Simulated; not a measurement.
Harmonic frequencies (cm⁻¹) at PBE0-D4/def2-TZVP from the program: 48, 49, 98, 176, 351, 370, 464, 490, 492, 524, 570, 823, 853, 1142, 1784, 1970, 2582, 2674.

Each molecule was computed in one conformer, which needn't be the lowest.

(1) Which molecule is it?
A. `F[CH]1[BH][Al]1[F]`
B. `[BH2][InH][O][ZnH]`
C. `B1[CH2][GeH2][O]1`
D. `C=C(Cl)[SeH]`

Results:

(1) B.

Wall-clock times of runs on species here: PBE0-D4/def2-TZVP vibrational analysis (4 runs), 1.7 to 2.7 min each. They ran on 2 threads of various AMD EPYC and Arm Neoverse processors, plus one NVIDIA H100 GPU for one of the runs. Shared hosts and GPUs; development build.
